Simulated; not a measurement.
Results of a calculation; reference values are marked as such.
The rutherfordium ion Rf5+ is in [Hg] 5f14 6p5. Level of theory: non-relativistic Kohn-Sham, PBE, spin-polarised, spherical densities, point nucleus (a radial shooting solver on a logarithmic mesh with Libxc functionals). Open shells are filled with parallel spins first. One electron is removed from 5d, 6s, 5f, 6p in turn, with full relaxation. Which removal costs least, and what does each cost?

Answer. 6p 87.045 eV; 5f 93.068 eV; 6s 107.37 eV; 5d 239.37 eV. The 6p electron leaves first.

Run times: 5 timed runs behind this took 0.24 to 0.27 s of wall time each (median 0.25 s), on one thread (processor not recorded).
